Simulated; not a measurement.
Initial-state core-level shifts of the polonium ion Po+ when its valence configuration changes from [Hg] 6p3. Calculated with a radial shooting solver on a logarithmic mesh with Libxc functionals: Dirac Kohn-Sham, BLYP, spin-unpolarised, spherical densities, finite nucleus; open shells are shared between the two j in proportion to 2j + 1; Fermi nuclear charge, rms radius 5.5628 fm. Shifts are changes of the shell-averaged eigenvalues in eV (positive: less bound); the change of the density at the nucleus, which sets a Mossbauer isomer shift, is in e/bohr^3, on a base of 3.218e+06.

valence	1s	2s	3p	4d	density at nucleus
[Xe] 4f14 5d9.5 6s2 6p3.5	-3.313	-3.442	-3.376	-3.298	+59.3
[Xe] 4f13.5 5d10 6s2 6p3.5	-10.932	-11.818	-12.948	-10.485	+198.5
[Xe] 4f14 5d8 6s2 6p5	-13.361	-13.923	-13.619	-13.264	+244.0
[Xe] 4f11.5 5d10 6s2 6p5.5	-56.517	-61.217	-66.990	-53.598	+1036.5
[Xe] 4f13 5d10 6s2 6p4	-22.053	-23.852	-26.125	-21.092	+401.5
[Xe] 4f14 5d10 6s1 6p4	-1.770	-1.723	-1.733	-1.731	-381.3
[Xe] 4f13 5d8 6s2 6p6	-35.839	-38.268	-40.179	-34.694	+660.1
[Xe] 4f14 5d10 6p5	-3.481	-3.388	-3.408	-3.405	-783.2
[Xe] 4f14 5d9 6s1 6p5	-8.347	-8.570	-8.440	-8.273	-294.9

Cost: 10 timed runs behind this took 0.19 to 0.35 s of wall time each (median 0.27 s), on one thread (processor not recorded).
